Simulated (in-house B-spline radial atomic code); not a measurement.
Ionisation energies with and without relativity, with size and susceptibility from the Dirac run. Dirac energy differences include first-order Breit, QED and recoil terms. NIST's values go from ground level to ground level; the uncertainty of those that are theory runs from under 0.1 % in few-electron ions to several per cent in heavy many-electron ones. Computed with a radial B-spline atomic code at the basis-set limit: non-relativistic Hartree-Fock and Dirac-Hartree-Fock, averages of the configuration (point nuclei without relativity, finite nuclei with it).

For ions that NIST doesn't list, the configuration is carried over from the isoelectronic series.

Some pairs differ by more than the removed electron.

```tsv
ion	configuration	configuration after	ionisation non-relativistic (eV)	ionisation Dirac Breit and QED (eV)	tabulated value (eV)	tabulated kind	radius at density 0.001 (bohr)	diamagnetic susceptibility (10⁻⁶ cm³/mol)
Be	[He] 2s2	[He] 2s1	8.044	8.045	9.322699	measured	4.17	-13.712
S	[Ne] 3s2 3p4	[Ne] 3s2 3p3	10.694	10.678	10.36001	measured	4.075	-23.21
Ar	[Ne] 3s2 3p6	[Ne] 3s2 3p5	14.775	14.753	15.75961	measured	3.716	-20.571
Sc	[Ar] 3d1 4s2	[Ar] 3d1 4s1	5.489	5.520	6.56149	measured	5.034	-41.81
Co	[Ar] 3d7 4s2	[Ar] 3d8	6.198	6.640	7.88101	measured	4.502	-30.775
La	[Xe] 5d1 6s2	[Xe] 5d2	3.883	4.910	5.5769	measured	5.544	-79.984
Hf	[Xe] 4f14 5d2 6s2	[Xe] 4f14 5d1 6s2	6.855	5.444	6.82507	measured	5.066	-59.344
W	[Xe] 4f14 5d4 6s2	[Xe] 4f14 5d4 6s1	5.942	6.895	7.86403	measured	4.863	-56.52
Fl	[Rn] 5f14 6d10 7s2 7p2	[Rn] 5f14 6d10 7s2 7p1	5.887	6.228	-	-	4.819	-74.59
Lv	[Rn] 5f14 6d10 7s2 7p4	[Rn] 5f14 6d10 7s2 7p3	7.979	8.760	-	-	4.94	-77.562
```

Cost: 40 timed runs behind this took 0.02 to 3.5 s of wall time each (median 0.3 s), on one thread (processor not recorded).
